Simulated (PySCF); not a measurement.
CH₃O, doublet, at a GFN2-xTB geometry.

The PySCF input:
```python
from pyscf import gto, scf, dft

mol = gto.Mole()
mol.atom = '''
    C     0.00737565   -0.54258092   -0.03551608
    O    -0.02399647    0.76721111    0.02617374
    H     1.05649778   -0.91275134    0.04462160
    H    -0.43522191   -0.98812215    0.88627883
    H    -0.47355799   -0.98132992   -0.92719387
'''
mol.basis = 'def2-svpd'
mol.spin = 1
mol.verbose = 3
mol.build()

mf = dft.UKS(mol)
mf.xc = 'b3lyp5'
mf.grids.atom_grid = (99, 590)
mf.grids.prune = None
mf.kernel()
```

Problem. What does this run give for the total energy, dipole moment, <S^2>, Mulliken (on the basis functions themselves) charges in atom order, number of basis functions, nuclear repulsion energy?

Solution. 
| Quantity | Value |
|---|---|
| total energy | -114.9118 Eh |
| dipole moment | 2.13 D |
| <S^2> | 0.754 |
| Mulliken (on the basis functions themselves) charges in atom order | C1 0.68, O2 -0.38, H3 -0.08, H4 -0.08, H5 -0.14 |
| number of basis functions | 67 |
| nuclear repulsion energy | 35.1391 Eh |

These values belong to the state on which the SCF converged, which isn't shown to be the lowest.

Problem. Roughly what does it cost on one core?

Solution. very roughly 22 core-seconds.
